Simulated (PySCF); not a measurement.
Br$_{4}$Ti, charge +1, doublet, at a GFN2-xTB geometry (such geometries of metal compounds can be far from the true shape) (the multiplicity is a formal guess). Base run: PySCF with CAMB3LYP/STO-3G.

Geometry (Å):
```xyz
5

Ti     0.0000     0.0000     0.0000
Br     1.8531    -0.5358    -1.3630
Br     0.7283     0.3392     2.2211
Br    -1.0238     1.9714    -0.8026
Br    -1.5575    -1.7748    -0.0555
```
Charge +1, spin multiplicity 2.
Orbitals are unrestricted.
All else is at PySCF's defaults.
Base energy -11025.12067 Eh.

The base run was repeated with changes; each row names its change, and settings that it needs were set with it.

```csv
change,ΔE vs base (eV),<S^2>,SCF cycles,outcome
base,0.00,0.770,33,converged
charge = 0; multiplicity = 1,-8.47,0.000,8,converged
charge = 2; multiplicity = 3; reference = restricted open-shell,13.71,2.000,32,converged
charge = 2; multiplicity = 1,14.68,0.000,30,converged
charge = 1; multiplicity = 4,-,-,50,not converged
reference = restricted open-shell,0.06,0.750,32,converged
charge = 2; multiplicity = 3,13.56,2.057,39,converged
```

Open shells are given as the SCF converged; they aren't shown to be the lowest states, and a large step between rows can be another state.

All states are at the same geometry, so the differences are vertical. Another spin state of an ion may lie lower. Anions depend strongly on diffuse functions, and one that lies above the neutral species isn't bound at this level. A row whose <S^2> is well above S(S+1) is a mixture of spin states.
